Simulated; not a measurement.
The numbers below are computed, except where a source is named.
All-electron atom: He in 1s1 6f1 (not the ground configuration). Level of theory: non-relativistic Kohn-Sham, SCAN, spin-polarised, spherical densities, point nucleus; open shells are filled with parallel spins first; meta-GGA in the generalised Kohn-Sham scheme (a radial shooting solver on a logarithmic mesh with Libxc functionals).

Normalised radial functions P(r) = r R(r), r in bohr:

```
   r/bohr * 6f up (the largest magnitude, 0.194, reaches the edge; | marks zero)
  0.03762                             *
  0.04345                             *
  0.04978                             *
  0.05703                             *
  0.06534                             *
  0.07485                             *
  0.08576                             *
  0.09825                             *
   0.1126                             *
     0.13                             *
   0.1489                             *
   0.1706                             *
   0.1955                             *
    0.224                             *
   0.2566                             *
    0.294                             *
   0.3368                             *
    0.389                             *
   0.4457                             *
   0.5106                             *
    0.585                             *
   0.6702                             *
   0.7678                             *
   0.8797                             *
    1.008                             *
    1.164                             *
    1.333                             *
    1.528                             *
     1.75                             *
    2.005                             *
    2.297                             *
    2.632                             |*
    3.016                             |*
    3.483                             | *
     3.99                             | *
    4.571                             |   *
    5.237                             |    *
        6                             |      *
    6.874                             |        *
    7.876                             |           *
    9.023                             |             *
    10.42                             |              *
    11.94                             |              *
    13.68                             |          *
    15.67                             |    *
    17.95                          *  |
    20.57                  *          |
    23.57            *                |
       27           *                 |
    31.18                 *           |
    35.72                           * |
    40.93                             |          *
    46.89                             |                      *
    53.72                             |                          *
    61.55                             |                     *
    70.51                             |         *
    80.78                             |  *
     93.3                             *
    106.9                             *
    122.5                             *
    140.3                             *
```

6f up: eigenvalue -0.269 eV, 2 radial nodes at r = 17.2, 36.4 bohr, <r> = 46.6 bohr, 90 % of the charge inside 63.7 bohr.

Time and hardware: the calculation behind this needed 0.28 s of wall time on one thread (processor not recorded).
